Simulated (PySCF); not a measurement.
Ga(F)2(OH)(NH3) (F2GaH4NO), SMILES N.[Ga]([F])([F])[OH] (of its parts, which are bonded in the computed structure), neutral, multiplicity 1. Atoms are numbered in the order given.

```xyz
9

Ga     0.0057    -0.1918     0.0000
F      0.9342    -0.4695    -1.4751
F      0.9342    -0.4695     1.4751
O     -1.7617    -0.4757     0.0000
H     -2.0332    -1.3975     0.0000
N     -0.0795     1.8555     0.0000
H      0.3766     2.2362     0.8298
H      0.3766     2.2362    -0.8298
H     -1.0606     2.1391     0.0000
```
Charge 0, spin multiplicity 1.

The structure is a stationary point at PBE0-D3(BJ)/def2-SVP. The structure was generated by enumeration; whether it is a known compound was not checked. The values are those of a single conformer.

Level of theory: PBE/def2-TZVP run with PySCF.

Isolated molecule, no solvent.

Computed frontier levels, gap, dipole moment and polarisability:
The highest occupied level is -6.72 eV and the lowest empty level is -1.36 eV. The orbital gap is 5.36 eV and the dipole moment is 1.028 e·Å. The quadrupole, principal values (traceless, Buckingham form, about the centre of nuclear charge) comes out as -11.72, -9.18, 20.90 D·Å and the mean static polarisability comes out as 39.0 bohr³ (5.78 Å³). The polarisability, principal values comes out as 36.8, 39.2, 41.0 bohr³.
